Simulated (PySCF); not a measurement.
Isomers of C4H15NOSi3, one GFN2-xTB conformer each. Single-point energies are computed at PBE0/pcSseg-1 (PySCF, gas phase, no added dispersion term), electronic only.

Question: Rank them by PBE0/pcSseg-1 energy, lowest first (kcal/mol).
A. `[CH3:1][NH:2][Si@@H:3]1[CH2:4][SiH2:5][CH2:6][Si@@H:7]([OH:8])[CH2:9]1` with C1–N2–Si3–C4 179°, C6–Si7–O8–H -47°, N2–Si3–C4–Si5 -171°, Si3–C4–Si5–C6 55°, C4–Si5–C6–Si7 -55°, Si5–C6–Si7–O8 -62°
B. `[CH2:1]=[CH:2][CH2:3][Si@@:4]([NH2:5])([CH2:6][SiH3:7])[O:8][SiH3:9]` with C1–C2–C3–Si4 102°, C2–C3–Si4–N5 60°, C3–Si4–N5–H 64° and -75°, C3–Si4–C6–Si7 63°, C3–Si4–O8–Si9 -32°
C. `[CH3:1][NH:2][SiH2:3][Si@@H:4]([O:5][SiH3:6])[CH:7]1[CH2:8][CH2:9]1` with C1–N2–Si3–Si4 177°, N2–Si3–Si4–O5 180°, Si3–Si4–O5–Si6 5°, Si3–Si4–C7–C8 72°
D. `[SiH3:1][O:2][SiH2:3][SiH2:4][N:5]1[CH2:6][CH2:7][CH2:8][CH2:9]1` with Si1–O2–Si3–Si4 -64°, O2–Si3–Si4–N5 166°, Si3–Si4–N5–C6 26°, Si4–N5–C6–C7 -152°, N5–C6–C7–C8 -36°, C6–C7–C8–C9 16°, C7–C8–C9–N5 8°
E. `[CH3:1][CH2:2][O:3][SiH2:4][N:5]([SiH3:6])[SiH:7]1[CH2:8][CH2:9]1` with C1–C2–O3–Si4 59°, C2–O3–Si4–N5 172°, O3–Si4–N5–Si6 -7°, Si4–N5–Si7–C8 119°
F. `[SiH3:1][CH2:2][Si@:3]1([NH:4][SiH3:5])[CH2:6][CH2:7][CH2:8][O:9]1` with Si1–C2–Si3–N4 176°, C2–Si3–N4–Si5 -30°, C2–Si3–C6–C7 -96°, Si3–C6–C7–C8 -35°, C6–C7–C8–O9 39°, C7–C8–O9–Si3 -22°
G. `[CH2:1]=[CH:2][Si@@H:3]([CH2:4][CH3:5])[N:6]([SiH3:7])[SiH2:8][OH:9]` with C1–C2–Si3–C4 -134°, C2–Si3–C4–C5 -62°, C2–Si3–N6–Si7 124°, Si3–N6–Si8–O9 14°, N6–Si8–O9–H 45°
H. `[CH2:1]=[C:2]([CH3:3])[SiH2:4][N:5]([SiH3:6])[SiH2:7][O:8][CH3:9]` with C1–C2–Si4–N5 112°, C2–Si4–N5–Si6 -10°, Si4–N5–Si7–O8 7°, N5–Si7–O8–C9 180°
I. `[O:1]=[CH:2][CH2:3][CH2:4][C:5]([SiH3:6])([SiH3:7])[NH:8][SiH3:9]` with O1–C2–C3–C4 6°, C2–C3–C4–C5 -160°, C3–C4–C5–Si6 -54°, C4–C5–N8–Si9 41°
J. `[CH3:1][O:2][SiH2:3][N:4]([SiH3:5])[SiH2:6][CH:7]1[CH2:8][CH2:9]1` with C1–O2–Si3–N4 180°, O2–Si3–N4–Si5 176°, Si3–N4–Si6–C7 -173°, N4–Si6–C7–C8 -101°

Answer: A (0.0), B (13.2), F (13.6), G (17.9), D (34.4), H (37.3), J (39.0), E (40.7), C (43.9), I (94.0).

As drawn, the lowest has an O–H bond and an Si–O bond, which the highest lacks; the highest has a C=O bond, which the lowest lacks. Neighbours under 2.5 kcal/mol apart (C=CC[Si@@](N)(C[SiH3])O[SiH3] and [SiH3]C[Si@]1(N[SiH3])CCCO1; C=C(C)[SiH2]N([SiH3])[SiH2]OC and CO[SiH2]N([SiH3])[SiH2]C1CC1; CO[SiH2]N([SiH3])[SiH2]C1CC1 and CCO[SiH2]N([SiH3])[SiH]1CC1) can change places with a better method, another conformer or zero-point energy. GFN2-xTB itself gives, in the same order: 61.9, 39.5, 35.1, 40.7, 0.0, 34.3, 29.8, 49.3, 31.8, 95.5. GFN2-xTB puts [SiH3]O[SiH2][SiH2]N1CCCC1 lowest instead; measured from each level's own lowest isomer, the values differ by up to 61.9 kcal/mol (CN[Si@@H]1C[SiH2]C[Si@@H](O)C1: 61.9 against 0.0).

Question: Which frontier levels, dipoles and rotational constants go with these structures?

Answer: 
```json
{"SMILES": "CN[Si@@H]1C[SiH2]C[Si@@H](O)C1", "HOMO (eV, PBE0/pcSseg-1)": "-6.47", "LUMO (eV)": "0.71", "dipole (D)": "0.61", "A, B, C (MHz)": "1389, 700.0, 526.9"}
{"SMILES": "C=CC[Si@@](N)(C[SiH3])O[SiH3]", "HOMO (eV, PBE0/pcSseg-1)": "-6.81", "LUMO (eV)": "0.32", "dipole (D)": "1.60", "A, B, C (MHz)": "1031, 705.2, 613.1"}
{"SMILES": "[SiH3]C[Si@]1(N[SiH3])CCCO1", "HOMO (eV, PBE0/pcSseg-1)": "-7.09", "LUMO (eV)": "0.37", "dipole (D)": "1.13", "A, B, C (MHz)": "1169, 734.0, 529.5"}
{"SMILES": "C=C[Si@@H](CC)N([SiH3])[SiH2]O", "HOMO (eV, PBE0/pcSseg-1)": "-7.35", "LUMO (eV)": "-0.67", "dipole (D)": "1.39", "A, B, C (MHz)": "1067, 742.2, 658.2"}
{"SMILES": "[SiH3]O[SiH2][SiH2]N1CCCC1", "HOMO (eV, PBE0/pcSseg-1)": "-6.28", "LUMO (eV)": "-0.63", "dipole (D)": "1.43", "A, B, C (MHz)": "2890, 370.6, 347.6"}
{"SMILES": "C=C(C)[SiH2]N([SiH3])[SiH2]OC", "HOMO (eV, PBE0/pcSseg-1)": "-7.28", "LUMO (eV)": "-0.20", "dipole (D)": "1.03", "A, B, C (MHz)": "1518, 598.1, 477.2"}
{"SMILES": "CO[SiH2]N([SiH3])[SiH2]C1CC1", "HOMO (eV, PBE0/pcSseg-1)": "-7.23", "LUMO (eV)": "0.29", "dipole (D)": "0.90", "A, B, C (MHz)": "1487, 598.0, 447.3"}
{"SMILES": "CCO[SiH2]N([SiH3])[SiH]1CC1", "HOMO (eV, PBE0/pcSseg-1)": "-6.75", "LUMO (eV)": "0.33", "dipole (D)": "1.86", "A, B, C (MHz)": "1893, 520.8, 439.5"}
{"SMILES": "CN[SiH2][Si@@H](O[SiH3])C1CC1", "HOMO (eV, PBE0/pcSseg-1)": "-6.72", "LUMO (eV)": "-0.57", "dipole (D)": "1.18", "A, B, C (MHz)": "1150, 610.3, 435.7"}
{"SMILES": "O=CCCC([SiH3])([SiH3])N[SiH3]", "HOMO (eV, PBE0/pcSseg-1)": "-6.52", "LUMO (eV)": "-0.61", "dipole (D)": "2.53", "A, B, C (MHz)": "1023, 684.4, 566.0"}
```

Cost: 10 timed runs behind this (PBE0/pcSseg-1 NMR shielding; inputs of 24 atoms) needed 95 s to 3.3 min of wall time each (median 2.5 min), on one thread of various Arm Neoverse and Intel Xeon processors. The hosts were shared with other jobs.
